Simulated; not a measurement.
Polarisabilities and homonuclear dispersion coefficients (atomic units). Calculated with a radial shooting solver on a logarithmic mesh with Libxc functionals: scalar-relativistic Kohn-Sham, LDA (Slater exchange, VWN5 correlation), spin-polarised, spherical densities, finite nucleus; open shells are filled with parallel spins first (spin-orbit coupling, left out, can overturn this in heavy ions); Fermi nuclear charge, rms radius of each element as measured or else 0.836 A^(1/3) + 0.57 fm. Response by self-consistent Sternheimer equations with the Hartree and adiabatic LDA kernel, the relativistic mass of each level held fixed and spin-orbit coupling left out. For heavy and open-shell atoms this level of theory can miss by tens of per cent. "Uncoupled" leaves out the induced potential. Quadrupole and octupole values are given only where no p, d or f shell is open.

species      configuration  alpha1 (bohr^3)  alpha1, uncoupled  alpha2 (bohr^5)  alpha3 (bohr^7)     C6     C8  recommended alpha1
Bh+      [Rn] 5f14 6d4 7s2            31.19              60.60                -                -  337.0      -                   -
Sc3+                  [Ar]            2.162              3.429            3.641            12.95  5.730  56.57                   -
Ir+      [Xe] 4f14 5d7 6s1            23.74              42.36                -                -  193.9      -                   -
Sr+               [Kr] 5s1            80.97              103.1             1612            14980  666.7  52520                   -
Po+               [Hg] 6p3            25.74              40.51                -                -      -      -                   -
Ir       [Xe] 4f14 5d7 6s2            45.32              93.20                -                -  491.1      -            54 +/- 7

Recommended values: Schwerdtfeger and Nagle, table of static dipole polarisabilities (2023 update), measured or computed.

Timing: 6 timed runs behind this took 0.37 to 1.9 s of wall time each (median 1.5 s), on one thread (processor not recorded).
